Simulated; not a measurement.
Problem. Species: Md LIX. Configuration: [Kr] 4d7. Method: scalar-relativistic Kohn-Sham, Slater X-alpha with alpha = 0.554, spin-unpolarised, spherical densities, finite nucleus; Fermi nuclear charge, rms radius 5.89 fm (estimated from 0.836 A^(1/3) + 0.57 fm); computed with a radial shooting solver on a logarithmic mesh with Libxc functionals. Some entries of the table are withheld. Estimate them.

orbital,occ.,eigenvalue (eV),<r^2> (bohr^2),<1/r> (bohr^-1)
1s,2,-149075.1,0.0001992,146.5
2s,2,-31453.20,0.002938,34.60
2p,6,-25803.32,0.002778,27.24
3s,2,-10438.05,0.01858,12.73
3p,6,-8891.114,0.02060,10.71
3d,10,-7761.824,0.01718,9.808
4s,2,(1),0.07502,6.014
4p,6,-4187.922,0.08586,5.254
4d,7,(2),(3),4.849

Solution. 
(1) 4s eigenvalue (eV): -4743.654
(2) 4d eigenvalue (eV): -3742.060
(3) 4d <r^2> (bohr^2): 0.08625

Run time: the calculation behind this took 0.13 s on one thread (processor not recorded).
